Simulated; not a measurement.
Reactions of CH$_{3}$FSZn (`[F][Zn][CH2]S`).

Isolated molecules relaxed with PBE0-D4/def2-TZVP; ΔE leaves out vibrations. CBS: MP2 limit from def2 TZ/QZ plus the TZ coupled-cluster correction, frozen cores. This one scheme is used for every species. For Br outer-core shells are correlated without core-valence functions, which leaves a few kJ/mol of doubt a bond. Scalar relativity is left out up to krypton. Each species was taken in one conformer, which may not be the lowest. Close contacts that the SMILES don't draw, and that count in the energies: Cl···B 2.12 Å in `BC(Cl)C(=C)F`; S···Al 2.54 Å in `[AlH2][O]CS`.

Q: Order these by ΔE at CCSD(T)/CBS, lowest first. (An estimate is asked.)
A. `[F][Zn][CH2]S` + `CC(C)C(C)S` → `C[CH](S)[Zn][F]` + `CC(C)CS`
B. `[F][Zn][CH2]S` + BH₃ → `[BH2][Zn][F]` + CH₃SH
C. `[F][Zn][CH2]S` + HBr → `[F][Zn][Br]` + CH₃SH
D. `[F][Zn][CH2]S` + `CCN` → `CCNCS` + `[F][ZnH]`
E. `[F][Zn][CH2]S` + `[OH][AlH2]` → `[AlH2][O]CS` + `[F][ZnH]`
F. `[F][Zn][CH2]S` + `BC(Cl)C(=C)F` → `B[CH](Cl)[Zn][F]` + `C=C(F)CS`
G. `[F][Zn][CH2]S` + `[OH][AlH][SiH3]` → `[OH][AlH][Zn][F]` + `[SiH3]CS`

A: C (-156.4 kJ/mol), G (-54.9 kJ/mol), F (-31.9 kJ/mol), B (-13.3 kJ/mol), A (+8.6 kJ/mol), D (+39.3 kJ/mol), E (+48.2 kJ/mol).

Largest T1 diagnostic: 0.018, for `[F][ZnH]`.

Wall times of runs on species here (2 to 18 atoms): PBE0-D4/def2-TZVP relaxation (20 runs), 2 to 54 s each on 2 to 4 threads, plus one NVIDIA H100 GPU for 3 of the runs; PBE0-D4/def2-TZVP vibrational analysis (14 runs), 3.5 s to 3.9 min each on 2 to 4 threads. They ran on various AMD EPYC, Arm Neoverse and Intel Xeon processors (where recorded). Some hosts and some GPUs were shared with other jobs. The program was a development build.
